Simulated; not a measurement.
All-electron atom: La V in [Kr] 4d10 5s2 5p3 5d2 (not the ground configuration). Calculated with a radial shooting solver on a logarithmic mesh with Libxc functionals: Dirac Kohn-Sham, exchange-only LDA, spin-unpolarised, spherical densities, point nucleus; open shells fill j = l - 1/2 first.

Spin-orbit splittings of the eigenvalues, e(l+1/2) - e(l-1/2), with zeta = 2 splitting/(2l+1) and mean radii in bohr:

shell  occ.  splitting (eV)  zeta (eV)  <r> j=l-1/2  <r> j=l+1/2
2p        6           412.6      275.1      0.08994      0.09604
3p        6           80.37      53.58       0.2749       0.2870
3d       10           17.21      6.885       0.2579       0.2617
4p        6           17.27      11.51       0.6741       0.7013
4d       10           3.008      1.203       0.7597       0.7693
4f        0          0.3153    0.09009        1.039        1.046
5p        3           3.003      2.002        1.644        1.707
5d        2          0.3882     0.1553        2.160        2.183
6p        0          0.7639     0.5093        3.489        3.590
6d        0          0.1124    0.04496        4.560        4.593

Time and hardware: the run behind this needed 0.23 s of wall time on one thread (processor not recorded).
